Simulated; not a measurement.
Reactions of CH$_{7}$InN$_{2}$, SMILES `N[CH2][InH][NH2]`.

Isolated molecules relaxed with PBE0-D4/def2-TZVP; ΔE leaves out vibrations. CCSD(T)/CBS adds triple-zeta CCSD(T) − MP2 to the extrapolated MP2 energy (def2 sets, frozen cores). This one scheme is used for every species. Functionals use def2-TZVPP. Triplets are unrestricted, without spin–orbit coupling. def2 core potentials past Kr. For Br, In outer-core shells are correlated without core-valence functions, which leaves a few kJ/mol of doubt a bond. Scalar relativity is left out up to krypton. One conformer a species, not always the lowest.

| reaction | B2PLYP (kJ/mol) | MP2/CBS(def2) (kJ/mol) | CCSD(T)/CBS(def2) (kJ/mol) |
| --- | --- | --- | --- |
| `N[CH2][InH][NH2]` + `OCS` → `NCSCO` + `[NH2][InH2]` | -20 | -15 | -17 |
| `N[CH2][InH][NH2]` + `OCS` → `[NH2][InH][OH]` + `NCCS` | -133 | -146 | -139 |
| `N[CH2][InH][NH2]` → `[CH2]` (triplet) + `[NH2][InH][NH2]` | 340 | 354 | 345 |
| `N[CH2][InH][NH2]` + acetylene → `C#[C][InH][NH2]` + CH₃NH₂ | -71 | -69 | -69 |
| `N[CH2][InH][NH2]` + `FBr` → `[NH2][InH][Br]` + `NCF` | -386 | -396 | -386 |
| `N[CH2][InH][NH2]` + HCl → `[NH2][InH][Cl]` + CH₃NH₂ | -167 | -164 | -163 |
| `N[CH2][InH][NH2]` + HBr → `[NH2][InH][Br]` + CH₃NH₂ | -184 | -184 | -182 |
| `N[CH2][InH][NH2]` + `BBC` → `CB[BH][InH][NH2]` + CH₃NH₂ | -54 | -54 | -56 |
| `N[CH2][InH][NH2]` + CH₄ → `C[CH2][InH][NH2]` + NH₃ | -37 | -48 | -45 |
| `N[CH2][InH][NH2]` + `CBOCC` → `C[CH2][InH][NH2]` + `CBOCN` | -20 | -26 | -24 |

Largest T1 diagnostic: 0.016, for `[NH2][InH][OH]`.

Wall-clock times of runs on species here (2 to 14 atoms): PBE0-D4/def2-TZVPP single point (24 runs), 0.2 to 4.7 s each; PBE0-D4/def2-TZVP vibrational analysis (21 runs), 1.5 s to 5 min each. They ran on 2 to 4 threads of various AMD EPYC, Arm Neoverse and Intel Xeon processors (where recorded). Some hosts were shared, so the times are rough. The program was a development build.
